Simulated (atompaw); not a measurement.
## How hard is this protactinium PAW (atompaw) potential?

atompaw 4.2.0.5 input, output lines left out:

```
Pa 91
GGA-PBE scalarrelativistic loggrid 2001 logderivrange -2 5 176
7 7 6 5 0 0
7 0 1.5
7 1 0
6 2 1.5
5 3 2
0 0 0
c
c
c
c
c
c
v
c
c
c
c
c
v
c
c
c
v
c
v
3
3.00 2.25 2.05 2.15
y
0.3
n
y
0.5
n
y
0.25
n
y
2.05
n
custom polynom vanderbiltortho sinc
bessel
3.00
3.00
3.00
3.00
3.00
3.00
1.45
1.45
```

The pseudo-atom Hamiltonian at the reference potential is diagonalised in spherical Bessel functions j_l(qr) that vanish at 20 bohr, with q² up to the cutoff. All-electron valence levels (Ry): 7s -0.2934, 7p -0.0805, 6d -0.1564, 5f -0.1427.

Q: How do the lowest levels (Ry) of each channel move with the cutoff, and are there ghosts?

A:

| cutoff (Ry) | s #1 | s #2 | s #3 | p #1 | p #2 | p #3 | d #1 | d #2 | f #1 | f #2 | Σ f·Δε (mRy) |
| --- | --- | --- | --- | --- | --- | --- | --- | --- | --- | --- | --- |
| 8 | -3.6211 | -0.2931 | -0.0019 | -1.6173 | -0.0802 | 0.0495 | -0.1555 | 0.0464 | 0.0901 | 0.1962 | 467.4 |
| 12 | -3.6225 | -0.2933 | -0.0020 | -1.6201 | -0.0803 | 0.0494 | -0.1562 | 0.0464 | 0.0901 | 0.1953 | 465.9 |
| 18 | -3.6225 | -0.2933 | -0.0020 | -1.6202 | -0.0804 | 0.0494 | -0.1563 | 0.0464 | 0.0899 | 0.1931 | 465.3 |
| 25 | -3.6226 | -0.2934 | -0.0020 | -1.6202 | -0.0804 | 0.0494 | -0.1564 | 0.0464 | 0.0891 | 0.1761 | 463.7 |
| 35 | -3.6226 | -0.2934 | -0.0020 | -1.6202 | -0.0804 | 0.0494 | -0.1564 | 0.0464 | -0.0397 | 0.0916 | 206.0 |
| 40 | -3.6226 | -0.2934 | -0.0020 | -1.6202 | -0.0804 | 0.0494 | -0.1564 | 0.0464 | -0.0901 | 0.0913 | 105.3 |
| 50 | -3.6226 | -0.2934 | -0.0020 | -1.6202 | -0.0804 | 0.0494 | -0.1564 | 0.0464 | -0.1364 | 0.0911 | 12.6 |
| 60 | -3.6226 | -0.2934 | -0.0020 | -1.6202 | -0.0804 | 0.0494 | -0.1564 | 0.0464 | -0.1396 | 0.0911 | 6.3 |
| 80 | -3.6226 | -0.2934 | -0.0020 | -1.6202 | -0.0804 | 0.0494 | -0.1564 | 0.0464 | -0.1414 | 0.0911 | 2.8 |
| 100 | -3.6226 | -0.2934 | -0.0020 | -1.6202 | -0.0804 | 0.0494 | -0.1564 | 0.0464 | -0.1425 | 0.0911 | 0.4 |
| 120 | -3.6226 | -0.2934 | -0.0020 | -1.6202 | -0.0804 | 0.0494 | -0.1564 | 0.0464 | -0.1426 | 0.0911 | 0.4 |
| 400 | -3.6226 | -0.2934 | -0.0020 | -1.6202 | -0.0804 | 0.0494 | -0.1564 | 0.0464 | -0.1427 | 0.0911 | 0.0 |

Result: ghost states, extra bound levels that the all-electron valence spectrum of the same l lacks: s at -49.3 eV, p at -22.0 eV (a true bound ghost makes a file unfit for plane-wave use); 10 mRy is reached at 55 Ry and 1 mRy at 100 Ry.

Timing: the atompaw run behind this needed 10 s (wall time) on one thread (processor not recorded).
